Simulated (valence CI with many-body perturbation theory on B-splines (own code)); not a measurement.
Values are calculated unless marked as measured or tabulated.
**Sensitivity of CI+MBPT for Fm87+**

Method: configuration interaction combined with many-body perturbation theory (CI+MBPT): three valence electrons over a frozen Dirac-Fock core [Ne], radial functions for each j: 6 s, 6 p, 5 d, 3 f, 1 g, with the one-electron correlation potential Σ1, the two-electron term Σ2, the three-electron term Σ3, Breit, model QED; selected CI, second order for the rest, scaled by the run's own slope (own B-spline code, finite nucleus).

No measured spectrum was set against this ion. As an estimate, large intervals hold to a few tenths of a per cent, small ones and those within an open d or f shell to about a per cent.

The reference run has the lowest level (3s^2 3p1/2) J=1/2 and an ionisation energy of 14402.1 eV. Its largest variational space holds 2875 state functions.

Levels are named by their leading jj configuration (3d3/2^4 stands for four electrons in 3d with j = 3/2), which in mixed levels can hold well under half, so a name can repeat and another be missing. Letters in brackets count levels of one name in rising energy.

Changed runs:
A. hole-hole ladder in Σ2 on → off
B. correlating orbitals by l 3 3 3 2 1 → 4 4 3 0 0; orbitals per symmetry with explicit Σ2 and valence Breit (the others get mean screening factors) 5 → 1
C. cutoff of virtual states (hartree) 20000 → 450000
D. highest l in the core sums 6 → 1 (bad on purpose)

Excitation energies of the reference run in cm⁻¹, and shifts in cm⁻¹:

```
                     Level  Reference      A      B       C      D
        (3s 3p1/2^2) J=1/2    2267100    +78   +459     +55   +672
        (3s^2 3p3/2) J=3/2   13092300   -102   -149    +135  -1600
(3s 3p1/2 3p3/2) J=3/2 [a]   14966500   -178   -739    +186  -2824
    (3s 3p1/2 3p3/2) J=5/2   15192700   -111   -294    +187  -1509
(3s 3p1/2 3p3/2) J=3/2 [b]   15368100   -125    +73    +184   +572
    (3s 3p1/2 3p3/2) J=1/2   15553600    -44   +408    +186  +2221
        (3s^2 3d3/2) J=3/2   15947600   -226  +2678    +183  +6880
(3s 3p1/2 3d3/2) J=3/2 [a]   17433700   -340   +193    +230  +1468
    (3s 3p1/2 3d3/2) J=5/2   17679200   -357  +1055    +230  +3350
     (3p1/2^2 3p3/2) J=3/2   17685200    -46   +709    +233  +2384
    (3s 3p1/2 3d3/2) J=1/2   18025500   -346  +2677    +230  +6546
(3s 3p1/2 3d3/2) J=3/2 [b]   18192700   -246  +2553    +232  +7205
    Ionisation energy (eV)    14402.1  -0.04  -0.12  +0.022   -0.6
```

Cost: 5 timed runs behind this took 12 to 22 s of wall time each (median 21 s), on one thread of Intel Xeon Platinum 8175M (Skylake/Cascade Lake). The hosts were shared with other jobs, which can slow a run.
